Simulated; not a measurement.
Pu1.5+, configuration [Hg] 5f6 6p5.5 7s1 (fractional occupations, a model configuration).

Calculated with a radial shooting solver on a logarithmic mesh with Libxc functionals: non-relativistic Kohn-Sham, PBE, spin-unpolarised, spherical densities, point nucleus; relativity is left out, which matters for an element this heavy.

Energy parts (Ry):
part                        energy
total                  -54024.3771
kinetic                 54013.7421
electron-nucleus      -128105.5776
Hartree                 20968.8107
exchange-correlation     -901.3523

Orbitals (lengths in bohr, moments of r in powers of bohr):
orbital  occ.  eigenvalue (Ry)      <r^2>       <r^4>      <r>
1s          2        -7721.410  0.0003456   3.005e-07  0.01608
2s          2        -1345.363   0.005298  0.00004687  0.06726
2p          6        -1302.617   0.003888  0.00002901  0.05670
3s          2        -341.6966    0.03182    0.001498   0.1672
3p          6        -320.6942    0.02900    0.001296   0.1585
3d         10        -281.4601    0.02189   0.0008236   0.1372
4s          2        -87.46774     0.1420     0.02853   0.3554
4p          6        -77.70098     0.1422     0.02922   0.3545
4d         10        -59.47388     0.1404     0.03005   0.3498
4f         14        -34.16536     0.1307     0.02985   0.3350
5s          2        -19.49444     0.5953      0.4952   0.7304
5p          6        -15.66946     0.6481      0.5979   0.7604
5d         10         -8.96733     0.8057      0.9764   0.8428
5f          6         -1.42123      1.847       7.059    1.234
6s          2         -3.37499      3.021       13.12    1.645
6p        5.5         -2.32789      3.843       21.98    1.850
7s          1         -0.78615      18.42       484.3    4.069

The highest occupied level is 7s at -10.696 eV. Virial ratio -V/T = 2.00020. Summed over all electrons, <r^2> = 74.68 bohr^2, which gives a Langevin (diamagnetic) susceptibility term of -59.1 x 10^-6 cm^3/mol. The density falls to 0.001 e/bohr^3 at r = 4.65 bohr.

Timing: the run behind this took 0.16 s of wall time on one thread (processor not recorded).
